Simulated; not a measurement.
Consider the formal hydrolysis of a C–B bond: `C#CBN` + H₂O → `C#CO` + `BN`.

Gas-phase electronic energies from the program, PBE0-D4/def2-TZVP geometries. CCSD(T)/CBS is the MP2 limit (def2-TZVPP, def2-QZVPP) plus CCSD(T) − MP2 in def2-TZVPP, frozen cores. This one scheme is used for every species. DFT in def2-TZVPP. HSE06 is defined as in plane-wave codes. One conformer a species, not always the lowest.

**Question.** Is it downhill or uphill in electronic energy at CCSD(T)/CBS, and by how much? (Estimate.)

**Answer.** The program gave: Uphill: ΔE = +154.7 kJ/mol.

**Question.** What do these levels give: PBE-D4, r2SCANh-D4, CAM-B3LYP-D4, PBE, r2SCAN, PBE0, r2SCANh, r2SCAN0, HSE06, CAM-B3LYP, LC-ωPBE, CCSD(T)/def2-SVP? (An estimate is asked.)

**Answer.** The calculation gave: PBE-D4 134.5, r2SCANh-D4 141.2, CAM-B3LYP-D4 135.5, PBE 132.4, r2SCAN 140.5, PBE0 134.9, r2SCANh 140.5, r2SCAN0 140.2, HSE06 135.1, CAM-B3LYP 133.4, LC-ωPBE 130.6, CCSD(T)/def2-SVP 127.0 kJ/mol.

Largest T1 diagnostic among the species: 0.014.

Leaving LDA and LC-ωPBE aside and taking each functional with its dispersion term where it has one, the values, not all of them listed here, spread over 9.2 kJ/mol, from PBE-D4 to B97M-V. LDA lies −6.7 kJ/mol from PBE without D4. From BLYP to BHLYP (50 % exact exchange), in def2-TZVPP and without D4, ΔE moves by +3.9 kJ/mol. In def2-TZVPP, CCSD(T) changes the Hartree–Fock value by +11.6 kJ/mol (the triples alone add +1.2 kJ/mol) and MP2 changes it by +18.0 kJ/mol.

Wall-clock times of runs on species here (3 to 8 atoms): CCSD(T)/def2-SVP single point (4 runs), 0.15 to 2 s each; B3LYP-D4/def2-TZVPP single point (4 runs), 0.25 to 2.7 s each; CCSD(T)/def2-TZVPP single point (4 runs), 0.3 to 37 s each; CCSD(T)/def2-QZVPP single point (3 runs), 1.4 to 33 s each. They ran on 2 to 4 threads of Arm Neoverse V1 or Arm Neoverse V2 (where recorded). Some hosts were shared, so the times are rough. The program was a development build.
